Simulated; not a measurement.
Exchange energies: the exact (Fock) value of the Kohn-Sham orbitals and density-functional approximations, as 100 (|E| - |E exact|)/|E exact|, negative where the magnitude is too small. Species: Cn [Rn] 5f14 6d10 7s2; Hg [Hg]; C2+ [He] 2s2. Calculated with a radial shooting solver on a logarithmic mesh with Libxc functionals: non-relativistic Kohn-Sham, exchange-only LDA, spin-polarised, spherical densities, point nucleus. Every spin shell is full or empty, so the densities are truly spherical. Functionals are evaluated on that one density, not self-consistently.

exact (hartree): Cn -595.045; Hg -344.861; C2+ -4.27172
LDA: Cn -3.28; Hg -3.76; C2+ -12.83
B88: Cn +0.03; Hg +0.10; C2+ -0.14
PBE: Cn -0.35; Hg -0.31; C2+ -0.94
PBEsol: Cn -1.59; Hg -1.76; C2+ -5.26
OPTX: Cn +2.25; Hg +1.93; C2+ -0.01
WC: Cn -0.56; Hg -0.59; C2+ -3.01
AM05: Cn -3.14; Hg -3.57; C2+ -10.12
B86b: Cn -0.05; Hg +0.04; C2+ -0.08
EV93: Cn -0.61; Hg -0.48; C2+ +4.64
TPSS: Cn -0.52; Hg -0.40; C2+ +0.51
SCAN: Cn -0.06; Hg +0.08; C2+ -0.31
r2SCAN: Cn -0.27; Hg -0.16; C2+ -0.38
MS2: Cn -0.70; Hg -0.64; C2+ +0.58

Cost: 3 timed runs behind this took 0.08 to 0.31 s of wall time each, on one thread (processor not recorded).
